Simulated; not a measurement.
Results of a calculation; reference values are marked as such.
Ionisation ladder of thorium, from Th22+ to Th43+. Each ion is in the ground configuration listed by NIST, and IE = E(next ion) - E(this ion). Level of theory: scalar-relativistic Kohn-Sham, exchange-only LDA, spin-polarised, spherical densities, point nucleus; open shells are filled with parallel spins first (spin-orbit coupling, left out, can overturn this in heavy ions) (a radial shooting solver on a logarithmic mesh with Libxc functionals).

| species | configuration | IE, Delta-SCF (eV) | <r> HOMO (bohr) | IE, NIST (eV) | kind | error (eV) |
|---|---|---|---|---|---|---|
| Th22+ | [Xe] 4f14 | 646.15 | 0.725 | 650 | theory | -3.8 |
| Th23+ | [Kr] 4d10 4f14 5s2 5p5 | 676.53 | 0.719 | 680 | theory | -3.5 |
| Th24+ | [Kr] 4d10 4f14 5s2 5p4 | 706.74 | 0.713 | 720 | theory | -13.3 |
| Th25+ | [Kr] 4d10 4f14 5s2 5p3 | 744.92 | 0.708 | 750 | theory | -5.1 |
| Th26+ | [Kr] 4d10 4f14 5s2 5p2 | 776.38 | 0.702 | 830 | theory | -53.6 |
| Th27+ | [Kr] 4d10 4f14 5s2 5p1 | 807.68 | 0.697 | 870 | theory | -62.3 |
| Th28+ | [Kr] 4d10 4f14 5s2 | 950.95 | 0.640 | 970 | theory | -19.0 |
| Th29+ | [Kr] 4d10 4f14 5s1 | 988.26 | 0.636 | 1010 | theory | -21.7 |
| Th30+ | [Kr] 4d10 4f14 | 1155.1 | 0.353 | 1090 | theory | +65.1 |
| Th31+ | [Kr] 4d10 4f13 | 1215.0 | 0.349 | 1160 | theory | +55.0 |
| Th32+ | [Kr] 4d10 4f12 | 1276.0 | 0.345 | 1240 | theory | +36.0 |
| Th33+ | [Kr] 4d10 4f11 | 1338.0 | 0.341 | 1310 | theory | +28.0 |
| Th34+ | [Kr] 4d10 4f10 | 1400.9 | 0.338 | 1380 | theory | +20.9 |
| Th35+ | [Kr] 4d10 4f9 | 1464.8 | 0.334 | 1460 | theory | +4.8 |
| Th36+ | [Kr] 4d10 4f8 | 1529.7 | 0.331 | 1530 | theory | -0.3 |
| Th37+ | [Kr] 4d10 4f7 | 1611.9 | 0.326 | 1600 | theory | +11.9 |
| Th38+ | [Kr] 4d10 4f6 | 1679.7 | 0.323 | 1680 | theory | -0.3 |
| Th39+ | [Kr] 4d10 4f5 | 1748.4 | 0.320 | 1760 | theory | -11.6 |
| Th40+ | [Kr] 4d10 4f4 | 1818.1 | 0.317 | 1830 | theory | -11.9 |
| Th41+ | [Kr] 4d10 4f3 | 1888.8 | 0.314 | 1910 | theory | -21.2 |
| Th42+ | [Kr] 4d10 4f2 | 1960.3 | 0.311 | 1980 | theory | -19.7 |
| Th43+ | [Kr] 4d10 4f1 | 2032.7 | 0.308 | 2060 | theory | -27.3 |

Reference values: NIST Atomic Spectra Database (exp. = measured, semi-emp. = semi-empirical, theory = theoretical value adopted there). The ionisation energy per charge of the ion left behind rises most, in proportion, at Th28+ ([Kr] 4d10 4f14 5s2), from 28.846 to 32.791 eV. Open shells are spherical and high-spin; term and fine-structure splittings are not resolved. Spin-orbit splitting is averaged out at the scalar-relativistic level.

Run times: 23 timed runs behind this needed 0.21 to 0.3 s of wall time each (median 0.24 s), on one thread (processor not recorded).
